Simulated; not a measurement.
Rg I, configuration [Rn] 5f12 6d10 7s1 7p2 (a chosen configuration; the ground configuration is not known). Calculated with a radial shooting solver on a logarithmic mesh with Libxc functionals: scalar-relativistic Kohn-Sham, PBE, spin-polarised, spherical densities, point nucleus; open shells are filled with parallel spins first (spin-orbit coupling, left out, can overturn this in heavy ions).

X-ray form factor f0, the Fourier transform of the density (f0(0) = 111):

sin(theta)/lambda (1/angstrom)  f0 (electrons)
0.05                                   109.337
0.1                                    105.249
0.15                                   100.126
0.2                                     94.731
0.25                                    89.416
0.3                                     84.369
0.4                                     75.394
0.5                                     67.915
0.6                                     61.659
0.8                                     51.737
1                                       44.246
1.25                                    37.335
1.5                                     32.209
2                                       24.444

The calculation behind this needed 0.65 s of wall time on one thread of Intel Xeon Platinum 8259CL. The host was shared with other jobs.
